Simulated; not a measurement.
All-electron atom: Ge3+ in [Ne] 3s2 3p5 3d10 4s1 4f1 (not the ground configuration). Calculated with a radial shooting solver on a logarithmic mesh with Libxc functionals: scalar-relativistic Kohn-Sham, OLYP, spin-unpolarised, spherical densities, point nucleus.

Unscreened Slater integrals over Kohn-Sham orbitals (hartree).

\begin{tabular}{lr}
integral & value \\ \hline
F0(4f,4f) & 0.21007 \\
F2(4f,4f) & 0.11408 \\
F4(4f,4f) & 0.075339 \\
F6(4f,4f) & 0.055456 \\
F0(4f,4s) & 0.26213 \\
G3(4f,4s) & 0.032863 \\
F0(4f,3d) & 0.26674 \\
F2(4f,3d) & 0.017810 \\
F4(4f,3d) & 0.0042879 \\
G1(4f,3d) & 0.0040291 \\
G3(4f,3d) & 0.0022719 \\
G5(4f,3d) & 0.0015466 \\
F0(4f,3p) & 0.26685 \\
F2(4f,3p) & 0.014961 \\
G2(4f,3p) & 0.0014918 \\
G4(4f,3p) & 0.00095587 \\
F0(4s,4s) & 0.52029 \\
F0(4s,3d) & 0.65627 \\
G2(4s,3d) & 0.065605 \\
F0(4s,3p) & 0.66193 \\
G1(4s,3p) & 0.048569 \\
F0(3d,3d) & 1.3398 \\
F2(3d,3d) & 0.63561 \\
F4(3d,3d) & 0.39862 \\
F0(3d,3p) & 1.3720 \\
F2(3d,3p) & 0.65736 \\
G1(3d,3p) & 0.80197 \\
G3(3d,3p) & 0.49391 \\
F0(3p,3p) & 1.4177 \\
F2(3p,3p) & 0.71081 \\
\end{tabular}

Derived for the open shells (J is the average intra-shell exchange parameter used in DFT+U). 3p: J = F2/5 = 0.1422 hartree. 4f: F4/F2 = 0.660, F6/F2 = 0.486, J = (286 F2 + 195 F4 + 250 F6)/6435 = 0.009508 hartree.

Time and hardware: the run behind this took 0.1 s of wall time on one thread (processor not recorded).
